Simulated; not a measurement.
Species: Es54+. Configuration: [Kr] 4d9. Calculated with a radial shooting solver on a logarithmic mesh with Libxc functionals: Dirac Kohn-Sham, exchange-only PBE, spin-unpolarised, spherical densities, finite nucleus; open shells fill j = l - 1/2 first; Fermi nuclear charge, rms radius 5.85 fm (estimated from 0.836 A^(1/3) + 0.57 fm).

Normalised radial functions P(r) = r R(r) (large component), r in bohr:

r           3d3/2   3d5/2
0.0009576  0.0004  0.0001
0.001395   0.0009  0.0002
0.002048   0.0020  0.0006
0.002982   0.0046  0.0018
0.004343   0.0108  0.0052
0.006377   0.0263  0.0149
0.009287   0.0626  0.0407
0.01353    0.1474  0.1065
0.01986    0.3403  0.2677
0.02892    0.7215  0.6065
0.04212    1.3744  1.2201
0.06185    2.2502  2.0955
0.09007    2.8886  2.8084
0.1312     2.6728  2.7129
0.1926     1.5317  1.6313
0.2805     0.4592  0.5173
0.4086     0.0542  0.0656
0.5998     0.0015  0.0020
0.8736     0.0000  0.0000
1.272      0.0000  0.0000

3d3/2: eigenvalue -7300.3 eV, 0 radial nodes, <r> = 0.121 bohr, 90 % of the charge inside 0.188 bohr. 3d5/2: eigenvalue -7042.2 eV, 0 radial nodes, <r> = 0.127 bohr, 90 % of the charge inside 0.195 bohr.

The run behind this took 0.11 s on one thread (processor not recorded).
